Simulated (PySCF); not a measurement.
Compound: Pd(AsH3)(CO)3, C₃H₃AsO₃Pd (singlet state).
SMILES: `[O+]#[C-]->[Pd](<-[AsH3])(<-[C-]#[O+])<-[C-]#[O+]`

The closed-shell ground state was solved at several levels (PySCF, density fitting, gas phase). Geometry: PBE0-D3(BJ)/def2-SVP; no solvent, vibrations or thermal averaging. Atoms past krypton carry effective core potentials; spin–orbit coupling is left out.

```json
{"level": "PBE0/pcSseg-1 (def2-TZVP on Pd)", "basis functions": "198", "HOMO (eV)": "-6.96", "LUMO (eV)": "-1.34", "gap (eV)": "5.62", "dipole (D)": "2.79"}
{"level": "CAM-B3LYP/def2-SVPD", "basis functions": "225", "HOMO (eV)": "-8.14", "LUMO (eV)": "-0.40", "gap (eV)": "7.74", "dipole (D)": "2.59"}
```

Q: Estimate the row for B3LYP/pcSseg-1 (def2-TZVP on Pd), a basis of 198 functions; the other rows only guide the guess.

A: HOMO -6.76 eV, LUMO -1.58 eV, gap 5.18 eV, dipole 2.70 D.

Q: Over all these levels, which gives the widest orbital gap and which the narrowest?

A: CAM-B3LYP/def2-SVPD (range-separated hybrid) has the widest, 7.74 eV, and B3LYP/pcSseg-1 (def2-TZVP on Pd) (global hybrid, 20 % exact exchange) the narrowest, 5.18 eV. Functional and basis both differ between the two, so the spread mixes both effects.

Q: How far do the dipole and the HOMO energy spread over the levels?

A: The dipole runs from 2.59 to 2.79 D (mean 2.69 D) and the HOMO from -8.14 to -6.76 eV.

Wall times with 11 atoms in the input: B3LYP/pcSseg-1 Pd:def2-TZVP NMR shielding, 31 s; PBE0/pcSseg-1 Pd:def2-TZVP NMR shielding, 45 s; TDDFT CAM-B3LYP/def2-SVPD, 6.3 min. They ran on one thread of Intel Xeon Platinum 8488C. The times give a sense of scale, and aren't a controlled comparison. The hosts were shared with other jobs, which can slow a run.
